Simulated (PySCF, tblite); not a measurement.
Isomers of C2H12O2SSi3, one GFN2-xTB conformer each. Single-point energies are computed at PBE0/pcSseg-1 (PySCF, gas phase, no added dispersion term), electronic only.

Task: Rank them by PBE0/pcSseg-1 energy, lowest first (kJ/mol).
A. `CS(=O)(=O)C([SiH3])([SiH3])[SiH3]`
B. `[CH3:1][SiH2:2][CH2:3][S:4][Si@H:5]([OH:6])[O:7][SiH3:8]` with C1–Si2–C3–S4 53°, Si2–C3–S4–Si5 73°, C3–S4–Si5–O6 162°, S4–Si5–O6–H -29°, S4–Si5–O7–Si8 30°

Result: B (0.0), A (620.0).

As drawn, the lower has an O–H bond and an Si–O bond, which the higher lacks; the higher has an S=O bond, which the lower lacks. GFN2-xTB itself gives, in the same order: 0.0, 489.3. Both levels put the same isomer lowest.

Task: Which frontier levels, dipoles and rotational constants go with these structures?

Result: 
```json
{"SMILES": "C[SiH2]CS[Si@H](O)O[SiH3]", "HOMO (eV, PBE0/pcSseg-1)": "-6.86", "LUMO (eV)": "0.03", "dipole (D)": "1.62", "A, B, C (MHz)": "1288, 631.1, 494.6"}
{"SMILES": "CS(=O)(=O)C([SiH3])([SiH3])[SiH3]", "HOMO (eV, PBE0/pcSseg-1)": "-8.45", "LUMO (eV)": "-0.13", "dipole (D)": "3.47", "A, B, C (MHz)": "1123, 971.4, 959.4"}
```

Task: What happens when harmonic zero-point energies from GFN2-xTB frequencies are added?

Result: 
```
                           SMILES  ZPE (kJ/mol)  electronic (kJ/mol)  with ZPE (kJ/mol)
        C[SiH2]CS[Si@H](O)O[SiH3]         347.8                  0.0                0.0
CS(=O)(=O)C([SiH3])([SiH3])[SiH3]         328.7                620.0              600.9
```

The zero-point energies span 19.1 kJ/mol. The order is unchanged.

Wall-clock times with 20 atoms in the input: PBE0/pcSseg-1 NMR shielding in PySCF (2 runs), 56 to 65 s each. They ran on one thread of Arm Neoverse V1 or Arm Neoverse V2. The hosts were shared, so the times are rough.
